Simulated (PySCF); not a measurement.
PySCF was given this input:
```python
from pyscf import gto, scf, dft

mol = gto.M(
    atom='''
Si   -0.942696    0.010125   -0.027079
Cl    0.980993   -0.010537    0.028179
H    -1.725989    1.238659   -0.066547
H    -1.753149   -1.201289   -0.033390
''',
    basis='6-31g**',
    charge=1,
    spin=0,
    verbose=5,
)

mf = dft.RKS(mol)
mf.xc = 'hse06'
mf.kernel()
mf.analyze()
```

Give the number of basis functions at the level HSE06/6-31G** in PySCF.

46

What HOMO-LUMO gap does HSE06/6-31G** give?

5.71 eV

Estimate the HOMO energy that HSE06/6-31G** returns for this input.

-15.71 eV

Give the nuclear repulsion energy at the level HSE06/6-31G**.

81.8539 Eh

Predict the total energy from HSE06/6-31G**.

-750.3031 Eh

Roughly what does it cost on one core?

very roughly 10 core-seconds.
